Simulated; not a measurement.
Relaxation of SnBr3 (intended: SMILES [Br][Sn]([Br])[Br]; every atom displaced at random, sigma 0.30 A). Method: PBE0/def2-TZVP with def2 ECPs, unrestricted.

Input:
```yaml
crystal:
  periodic: [false, false, false]
  atoms:
    - { symbol: Sn, position_ang: [0.1306, 0.2015, 0.7181] }
    - { symbol: Br, position_ang: [-2.0642, -1.6149, -0.0545] }
    - { symbol: Br, position_ang: [0.0594, 1.7746, -1.6505] }
    - { symbol: Br, position_ang: [1.8742, -0.3612, 0.987] }
basis:
  gaussian: { orbitals: def2-TZVP }
hamiltonian:
  xc: pbe0
magnetization:
  spin_polarized: true
  initial_magnetization: 1
relax:
  f_tol: 0.004
  max_steps: 150
  escape_saddle: false
```

Output:

```
[...]
integrals: 0.24 GiB planned
1554 factors; integrals over basis functions are off by at most 1.9e-4 eV
mean field: 2.89 GiB planned
mean field evaluation 1: about -215941.0579 eV, gradient 1.6e1 eV
mean field evaluation 2: about -215934.5817 eV, gradient 3.6e1 eV
mean field evaluation 4: about -215943.0810 eV, gradient 2.5e0 eV
mean field evaluation 8: about -215943.1989 eV, gradient 1.9e-1 eV
mean field evaluation 16: about -215943.1992 eV, gradient 1.0e-3 eV
mean field -215943.19915407 eV, -7935.7661973544 hartree, gradient 3.6e-5 eV, S^2 0.761282; 2 other end points of the search recorded, 0 dependent functions left out
the calculation of the forces begins
reference -215943.19918308 eV, -7935.7661984208 hartree; 64, 63 occupied and 130, 131 virtual orbitals, 1554 factors
relax step   1: F+E_penalty+E_count = -215943.19915407 eV  Δ(F+E_penalty+E_count) = +0.000e0 eV  max|allowed force component| = 2.861e1 eV/Å  Δτ_max = 0.0000 Å  (52 SCF iters, accepted)
these checks for a lower state are left out or cut short: starts, cluster_reference, orbital_swaps, neighbouring_geometries, increment
integrals: 0.24 GiB planned
1554 factors; integrals over basis functions are off by at most 3.1e-4 eV
mean field: 2.89 GiB planned
mean field evaluation 32: about -215948.8879 eV, gradient 6.4e-4 eV
mean field -215948.88788569 eV, -7935.9752543857 hartree, gradient 2.6e-5 eV, S^2 0.760147; 0 other end points of the search recorded, 0 dependent functions left out
the calculation of the forces begins
reference -215948.88791501 eV, -7935.9752554631 hartree; 64, 63 occupied and 130, 131 virtual orbitals, 1554 factors
relax step   2: F+E_penalty+E_count = -215948.88788569 eV  Δ(F+E_penalty+E_count) = -5.689e0 eV  max|allowed force component| = 5.501e0 eV/Å  Δτ_max = 0.1956 Å  (45 SCF iters, accepted)
these checks for a lower state are left out or cut short: starts, cluster_reference, orbital_swaps, neighbouring_geometries, increment
integrals: 0.24 GiB planned
1554 factors; integrals over basis functions are off by at most 3.9e-4 eV
mean field: 2.89 GiB planned
mean field -215949.76156185 eV, -7936.0073613923 hartree, gradient 2.9e-5 eV, S^2 0.756181; 0 other end points of the search recorded, 0 dependent functions left out
the calculation of the forces begins
reference -215949.76159119 eV, -7936.0073624705 hartree; 64, 63 occupied and 130, 131 virtual orbitals, 1554 factors
relax step   3: F+E_penalty+E_count = -215949.76156185 eV  Δ(F+E_penalty+E_count) = -8.737e-1 eV  max|allowed force component| = 2.819e0 eV/Å  Δτ_max = 0.1995 Å  (41 SCF iters, accepted)
these checks for a lower state are left out or cut short: starts, cluster_reference, orbital_swaps, neighbouring_geometries, increment
integrals: 0.24 GiB planned
1554 factors; integrals over basis functions are off by at most 5.8e-4 eV
mean field: 2.83 GiB planned
mean field -215950.02808175 eV, -7936.0171558179 hartree, gradient 2.2e-5 eV, S^2 0.755254; 0 other end points of the search recorded, 0 dependent functions left out
the calculation of the forces begins
reference -215950.02811066 eV, -7936.0171568803 hartree; 64, 63 occupied and 130, 131 virtual orbitals, 1554 factors
relax step   4: F+E_penalty+E_count = -215950.02808175 eV  Δ(F+E_penalty+E_count) = -2.665e-1 eV  max|allowed force component| = 7.900e-1 eV/Å  Δτ_max = 0.2000 Å  (41 SCF iters, accepted)
these checks for a lower state are left out or cut short: starts, cluster_reference, orbital_swaps, neighbouring_geometries, increment
integrals: 0.24 GiB planned
1554 factors; integrals over basis functions are off by at most 6.5e-4 eV
mean field: 2.90 GiB planned
mean field -215950.08388244 eV, -7936.0192064554 hartree, gradient 3.6e-5 eV, S^2 0.755001; 0 other end points of the search recorded, 0 dependent functions left out
the calculation of the forces begins
reference -215950.08391159 eV, -7936.0192075267 hartree; 64, 63 occupied and 130, 131 virtual orbitals, 1554 factors
relax step   5: F+E_penalty+E_count = -215950.08388244 eV  Δ(F+E_penalty+E_count) = -5.580e-2 eV  max|allowed force component| = 7.063e-2 eV/Å  Δτ_max = 0.1343 Å  (34 SCF iters, accepted)
these checks for a lower state are left out or cut short: starts, cluster_reference, orbital_swaps, neighbouring_geometries, increment
integrals: 0.24 GiB planned
1554 factors; integrals over basis functions are off by at most 6.2e-4 eV
mean field: 2.90 GiB planned
mean field evaluation 64: about -215950.0852 eV, gradient 1.3e-5 eV
mean field -215950.08520241 eV, -7936.0192549636 hartree, gradient 1.8e-5 eV, S^2 0.754963; 0 other end points of the search recorded, 0 dependent functions left out
the calculation of the forces begins
reference -215950.08523147 eV, -7936.0192560314 hartree; 64, 63 occupied and 130, 131 virtual orbitals, 1554 factors
relax step   6: F+E_penalty+E_count = -215950.08520241 eV  Δ(F+E_penalty+E_count) = -1.320e-3 eV  max|allowed force component| = 5.313e-2 eV/Å  Δτ_max = 0.0440 Å  (37 SCF iters, accepted)
these checks for a lower state are left out or cut short: starts, cluster_reference, orbital_swaps, neighbouring_geometries, increment
integrals: 0.24 GiB planned
1554 factors; integrals over basis functions are off by at most 6.3e-4 eV
mean field: 2.90 GiB planned
mean field -215950.08606943 eV, -7936.0192868259 hartree, gradient 2.0e-5 eV, S^2 0.754978; 0 other end points of the search recorded, 0 dependent functions left out
the calculation of the forces begins
reference -215950.08609853 eV, -7936.0192878952 hartree; 64, 63 occupied and 130, 131 virtual orbitals, 1554 factors
relax step   7: F+E_penalty+E_count = -215950.08606943 eV  Δ(F+E_penalty+E_count) = -8.670e-4 eV  max|allowed force component| = 1.282e-2 eV/Å  Δτ_max = 0.0185 Å  (38 SCF iters, accepted)
these checks for a lower state are left out or cut short: starts, cluster_reference, orbital_swaps, neighbouring_geometries, increment
integrals: 0.24 GiB planned
1554 factors; integrals over basis functions are off by at most 6.4e-4 eV
mean field: 2.90 GiB planned
mean field -215950.08609136 eV, -7936.0192876319 hartree, gradient 1.4e-5 eV, S^2 0.754956; 0 other end points of the search recorded, 0 dependent functions left out
the calculation of the forces begins
reference -215950.08612046 eV, -7936.0192887011 hartree; 64, 63 occupied and 130, 131 virtual orbitals, 1554 factors
relax step   8: F+E_penalty+E_count = -215950.08609136 eV  Δ(F+E_penalty+E_count) = -2.193e-5 eV  max|allowed force component| = 4.489e-3 eV/Å  Δτ_max = 0.0024 Å  (30 SCF iters, accepted)
these checks for a lower state are left out or cut short: starts, cluster_reference, orbital_swaps, neighbouring_geometries, increment
integrals: 0.24 GiB planned
1554 factors; integrals over basis functions are off by at most 6.4e-4 eV
mean field: 2.90 GiB planned
mean field -215950.08609464 eV, -7936.0192877522 hartree, gradient 6.2e-5 eV, S^2 0.754962; 0 other end points of the search recorded, 0 dependent functions left out
the calculation of the forces begins
reference -215950.08612373 eV, -7936.0192888214 hartree; 64, 63 occupied and 130, 131 virtual orbitals, 1554 factors
relax step   9: F+E_penalty+E_count = -215950.08609464 eV  Δ(F+E_penalty+E_count) = -3.275e-6 eV  max|allowed force component| = 1.423e-3 eV/Å  Δτ_max = 0.0011 Å  (26 SCF iters, accepted)
integrals: 0.24 GiB planned
1554 factors; integrals over basis functions are off by at most 6.4e-4 eV
mean field: 2.90 GiB planned
mean field evaluation 96: about -215950.0861 eV, gradient 3.2e-3 eV
mean field -215950.08609464 eV, -7936.0192877522 hartree, gradient 6.2e-5 eV, S^2 0.754962; 1 other end points of the search recorded, 0 dependent functions left out
the calculation of the forces begins
reference -215950.08612373 eV, -7936.0192888214 hartree; 64, 63 occupied and 130, 131 virtual orbitals, 1554 factors
Total energy: -215950.08612373 eV, -7936.0192888214 hartree
Atom 0 at    -0.221868     0.367168     0.489562 Å, force     0.000429    -0.001423    -0.000591 eV/Å
Atom 1 at    -1.797911    -1.507814     0.027107 Å, force     0.000218     0.000878     0.000206 eV/Å
Atom 2 at     0.014589     1.733956    -1.581451 Å, force    -0.000051    -0.000132     0.000438 eV/Å
Atom 3 at     2.005190    -0.593310     1.064881 Å, force    -0.000595     0.000678    -0.000052 eV/Å
Dipole moment:    -0.114977     0.190360     0.253642 e Å
```

Vibrations at the relaxed geometry, end of the output:

```
integrals: 0.24 GiB planned
1553 factors; integrals over basis functions are off by at most 1.4e-4 eV
mean field: 2.90 GiB planned
mean field evaluation 160: about -215950.0861 eV, gradient 5.0e-5 eV
mean field -215950.08608461 eV, -7936.0192873839 hartree, gradient 1.7e-6 eV, S^2 0.754959; 0 other end points of the search recorded, 0 dependent functions left out
the calculation of the forces begins
reference -215950.08611372 eV, -7936.0192884534 hartree; 64, 63 occupied and 130, 131 virtual orbitals, 1553 factors
Total energy: -215950.08611634 eV, -7936.0192885498 hartree
Atom 0 at    -0.221868     0.367168     0.489562 Å, force     0.000365    -0.001343    -0.000382 eV/Å
Atom 1 at    -1.797911    -1.507814     0.027107 Å, force     0.000196     0.000850     0.000126 eV/Å
Atom 2 at     0.014589     1.733956    -1.581451 Å, force    -0.000053    -0.000145     0.000325 eV/Å
Atom 3 at     2.005190    -0.593310     1.064881 Å, force    -0.000508     0.000638    -0.000068 eV/Å
Dipole moment:    -0.114980     0.190357     0.253643 e Å
Vibrations: 61.81 61.86 82.51 219.64 256.18 256.21 cm⁻¹, zero-point energy 0.058160 eV
```

Outcome: the intended bonds are there; minimum. Spin–orbit coupling is left out, which matters for heavy atoms. <S²> = 0.75. Bonds are judged by distance (1.2 times the sum of covalent radii, 1.32 for bridging hydrogen, 1.5 where pieces are held stiffly; atoms across a flat four-ring of two O, N, S or halogen bridges, and doubly bridged s-block atoms, are not joined).
